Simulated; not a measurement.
Input (B3LYP-D3(BJ)/def2-TZVP):

Input:
```yaml
crystal:
  periodic: [false, false, false]
  atoms:
    - {symbol: Sn, position_ang: [-0.22995553, -0.07859074, 0.40460380]}
    - {symbol: F, position_ang: [1.95340020, 0.06232038, 0.95265636]}
    - {symbol: F, position_ang: [-0.66796156, -1.82482546, -0.95353740]}
    - {symbol: F, position_ang: [-1.04993510, 1.86756200, -0.39476465]}
basis:
  gaussian:
    orbitals: def2-TZVP
hamiltonian:
  xc: b3lyp
  dispersion: d3bj
total_charge: -1
relax: {f_tol: 0.002, max_steps: 150}
```

End of the output:

```
integrals: 0.05 GiB planned
900 factors; their error is unknown
mean field: 0.48 GiB planned
mean field evaluation 32: about -13993.6369 eV, gradient 1.8e-5 eV
mean field -13993.63685645 eV, -514.2566692467 hartree, gradient 1.8e-5 eV, S^2 0.000000; 0 other end points of the search recorded, 0 dependent functions left out
the calculation of the forces begins
reference -13993.63709530 eV, -514.2566780244 hartree; 25, 25 occupied and 118, 118 virtual orbitals, 900 factors
relax step   3: F+E_penalty+E_count = -13993.72868118 eV  Δ(F+E_penalty+E_count) = -3.285e-1 eV  max|allowed force component| = 8.064e-1 eV/Å  Δτ_max = 0.1942 Å  (35 SCF iters, accepted)
these checks for a lower state are left out or cut short: starts, cluster_reference, orbital_swaps, neighbouring_geometries, increment
integrals: 0.05 GiB planned
900 factors; their error is unknown
mean field: 0.49 GiB planned
mean field -13993.72121891 eV, -514.2597695099 hartree, gradient 1.7e-5 eV, S^2 0.000000; 0 other end points of the search recorded, 0 dependent functions left out
the calculation of the forces begins
reference -13993.72145500 eV, -514.2597781862 hartree; 25, 25 occupied and 118, 118 virtual orbitals, 900 factors
relax step   4: F+E_penalty+E_count = -13993.81669702 eV  Δ(F+E_penalty+E_count) = -8.802e-2 eV  max|allowed force component| = 3.726e-1 eV/Å  Δτ_max = 0.1663 Å  (35 SCF iters, accepted)
these checks for a lower state are left out or cut short: starts, cluster_reference, orbital_swaps, neighbouring_geometries, increment
integrals: 0.05 GiB planned
900 factors; their error is unknown
mean field: 0.49 GiB planned
mean field -13993.74679425 eV, -514.2607093863 hartree, gradient 1.2e-5 eV, S^2 0.000000; 0 other end points of the search recorded, 0 dependent functions left out
the calculation of the forces begins
reference -13993.74703169 eV, -514.2607181123 hartree; 25, 25 occupied and 118, 118 virtual orbitals, 900 factors
relax step   5: F+E_penalty+E_count = -13993.84095005 eV  Δ(F+E_penalty+E_count) = -2.425e-2 eV  max|allowed force component| = 5.448e-2 eV/Å  Δτ_max = 0.0618 Å  (31 SCF iters, accepted)
these checks for a lower state are left out or cut short: starts, cluster_reference, orbital_swaps, neighbouring_geometries, increment
integrals: 0.05 GiB planned
900 factors; their error is unknown
mean field: 0.49 GiB planned
mean field -13993.74711093 eV, -514.2607210241 hartree, gradient 1.7e-5 eV, S^2 0.000000; 0 other end points of the search recorded, 0 dependent functions left out
the calculation of the forces begins
reference -13993.74734824 eV, -514.2607297451 hartree; 25, 25 occupied and 118, 118 virtual orbitals, 900 factors
relax step   6: F+E_penalty+E_count = -13993.84143117 eV  Δ(F+E_penalty+E_count) = -4.811e-4 eV  max|allowed force component| = 9.457e-4 eV/Å  Δτ_max = 0.0075 Å  (31 SCF iters, accepted)
integrals: 0.05 GiB planned
900 factors; their error is unknown
mean field: 0.49 GiB planned
mean field evaluation 64: about -13993.7471 eV, gradient 8.8e-3 eV
mean field -13993.74711093 eV, -514.2607210241 hartree, gradient 3.1e-5 eV, S^2 0.000000; 1 other end points of the search recorded, 0 dependent functions left out
the calculation of the forces begins
reference -13993.74734824 eV, -514.2607297450 hartree; 25, 25 occupied and 118, 118 virtual orbitals, 900 factors
Total energy: -13993.84166848 eV, -514.2641959501 hartree
Atom 0 at    -0.385158    -0.134971     0.673885 Å, force     0.000176    -0.000036     0.000946 eV/Å
Atom 1 at     1.620196     0.076478     0.640463 Å, force     0.000033    -0.000014     0.000031 eV/Å
Atom 2 at    -0.463803    -1.424186    -0.875002 Å, force    -0.000052    -0.000462    -0.000596 eV/Å
Atom 3 at    -0.765687     1.509146    -0.430388 Å, force    -0.000158     0.000512    -0.000380 eV/Å
Dipole moment:    -0.370954    -0.135881     0.644541 e Å
```
